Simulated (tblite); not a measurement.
**Question.** Give a GFN2-xTB geometry of `C/C(=C/CO)O[SiH2]CF`.

**Answer.** 
```
atom  x, y, z in Å
C1    -0.401   -2.383    0.817
C2    -0.665   -1.057    0.175
C3    -1.562   -0.178    0.605
C4    -1.796    1.174   -0.003
O5    -1.417    2.222    0.865
O6     0.083   -0.826   -0.947
Si7    1.594   -0.342   -1.238
C8     1.903    1.426   -0.542
F9     1.623    1.455    0.819
H10    0.623   -2.411    1.188
H11   -0.511   -3.175    0.078
H12   -1.086   -2.557    1.639
H13   -2.139   -0.404    1.488
H14   -1.262    1.251   -0.961
H15   -2.864    1.324   -0.188
H16   -0.505    2.075    1.144
H17    1.592   -0.304   -2.691
H18    2.588   -1.217   -0.615
H19    1.258    2.185   -0.993
H20    2.938    1.755   -0.645
```

Any rigid rotation of these coordinates is as good. Atoms count from 1 in this order. Si7 (oxygen-bound silicon) is distorted tetrahedral (angles from 100.8° to 116.3°). H16 on O5 lies 2.24 Å from F9, 8 bonds away (angle at H 154°; Bondi radii sum to 2.67 Å). The 3 C–C bonds span 1.328 Å (C2=C3, drawn double) to 1.501 Å (C3–C4, drawn single), a spread of 0.173 Å. The C–O distances run from 1.368 Å (C2–O6, drawn single) to 1.413 Å (C4–O5, drawn single), a spread of 0.045 Å.

Bonds between heavy atoms (Å): C1–C2 1.496, C2=C3 1.328, C3–C4 1.501, C4–O5 1.413, C2–O6 1.368, O6–Si7 1.613, Si7–C8 1.925, C8–F9 1.390.

Computed geometry: GFN2-xTB, gas phase.

Point group: C1 (no symmetry element, even within 0.4 Å). Its GFN2-xTB frequencies are all real (lowest 35 cm⁻¹). The numbers are those of one conformer (C2–C3–C4–O5 -113°, C3–C4–O5–H 54°, C1–C2–O6–Si7 -80°, C2–O6–Si7–C8 -62°, O6–Si7–C8–F9 57°). 3 starts were optimised and ended at 0.00, 0.48 and 4.02 kcal/mol (GFN2-xTB); the lowest of these is shown.

Time: 0.77 s of wall time. Hardware: one thread, Arm Neoverse V2 (aarch64), no GPU, shared host with 32 logical CPUs at a one-minute load of 22. That covers the optimisation of the geometry.
